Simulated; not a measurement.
The gradient vanishes at this geometry of PH4.

```xyz
5

P      0.0002     0.0000    -0.2813
H      0.0002     0.0000     1.1340
H      1.4603     0.0000    -0.2841
H     -0.7304     1.2639    -0.2843
H     -0.7304    -1.2639    -0.2843
```
Charge 0, spin multiplicity 2.

Task: A frequency calculation with Hartree-Fock/def2-TZVP, unrestricted as run follows. What does it show?

Result: Saddle of order 2, 778i, 773i cm⁻¹. Modes (cm⁻¹): 778i, 773i, 1070, 1366, 1366, 1881 (the lowest ones). The lowest imaginary mode moves mainly H3, H4, H5. Stepping along it and relaxing lowers the energy by 0.62 eV: the bonds are kept, in a shape that is four-coordinate with largest angles of 168° and 102° (that point against this one: H–P 1.40/1.51 against 1.42/1.46 Å; sorted bond angles differing by up to 48°), and the point group is then C2v (minimum). Another start of this set ends 0.075 eV lower than the final point (H3P + H, closest contact H···H 4.67 Å; Cs). At the final point <S²> = 0.78.
